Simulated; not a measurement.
Saddle point of C2H9NSi, closed shell (C₂H₉NSi (CN(C)[SiH3]) → C₂H₅N (C=NC) + SiH₄; bonds formed: Si1–H5; bonds broken: Si1–N2, C4–H5), PBE0-D4/def2-TZVP structure:

| atom | x (Å) | y (Å) | z (Å) |
| --- | --- | --- | --- |
| Si1 | 0.6553 | 0.7223 | 1.1471 |
| N2 | 0.0415 | -0.2328 | -0.2849 |
| C3 | -0.7854 | -1.4127 | -0.2346 |
| C4 | 0.1041 | 0.5423 | -1.3384 |
| H5 | 0.3245 | 1.9683 | -0.0397 |
| H6 | -0.5766 | 1.2616 | 1.7884 |
| H7 | 2.0016 | 1.3466 | 1.3747 |
| H8 | 0.8890 | -0.5435 | 1.9736 |
| H9 | -1.0671 | -1.6120 | 0.7995 |
| H10 | -0.2585 | -2.2909 | -0.6184 |
| H11 | -1.6867 | -1.2621 | -0.8377 |
| H12 | 0.9864 | 1.1064 | -1.5891 |
| H13 | -0.6282 | 0.4067 | -2.1405 |

Energies are electronic, without zero-point energy. Barriers and step energies count from the start structure reached by relaxing down the imaginary mode; all methods use the PBE0-D4 structures, on which another method's saddle can fall below an end. Program: an electronic-structure code. Basis: def2-TZVPP, with def2-QZVPP for the basis limit. Cores are frozen in the correlated methods. B3LYP uses VWN-RPA correlation. Extrapolation: Hartree–Fock as exp(−7.88 √X), correlation as X^−2.97.

| method | barrier (eV) | step energy (eV) |
| --- | --- | --- |
| SPW92 | 3.109 | 1.699 |
| PBE-D4 | 3.146 | 1.379 |
| BLYP-D4 | ? | 1.206 |
| r2SCAN-D4 | 3.359 | 1.471 |
| B97M-V | 3.332 | 1.402 |
| PBE0-D4 | 3.468 | 1.540 |
| B3LYP-D4 | 3.448 | 1.356 |
| r2SCAN0-D4 | 3.589 | 1.587 |
| BHLYP-D4 | 3.779 | 1.503 |
| CAM-B3LYP-D4 | 3.639 | 1.464 |
| wB97X-V | 3.677 | 1.503 |
| wB97M-V | 3.589 | 1.453 |
| B2PLYP | 3.578 | 1.376 |
| PBE-QIDH | 3.715 | 1.622 |
| RPA on PBE | ? | 1.307 |
| HF | ? | 1.342 |
| MP2 | 3.773 | 1.525 |
| CCSD | 3.751 | 1.416 |
| CCSD(T) | 3.615 | 1.385 |

**Question.** Fill in the withheld barriers. (Judge from chemistry; the value comes from the calculation.)

**Answer.** The calculation gives: RPA on PBE 3.503; HF 4.105; BLYP-D4 3.184 eV. Each is the energy of the saddle less that of the start structure, by the same method.

For comparison, the barrier by CCSD(T) at an estimated basis limit (MP2 extrapolated from triple and quadruple zeta, plus CCSD(T) − MP2 in triple zeta) is 3.617 eV.

The T1 diagnostic stays at or below 0.021.

For scale, one of the runs: CCSD(T)/def2-TZVPP, 261 basis functions, launched by `dft run in.yaml --threads 4 --pin off --events-out ev --progress --plain --max-ram 9574MiB`. The run took 2.4 min on 4 CPU threads of an Arm Neoverse V1 (shared host), with 6.2 GiB of host memory at its peak.
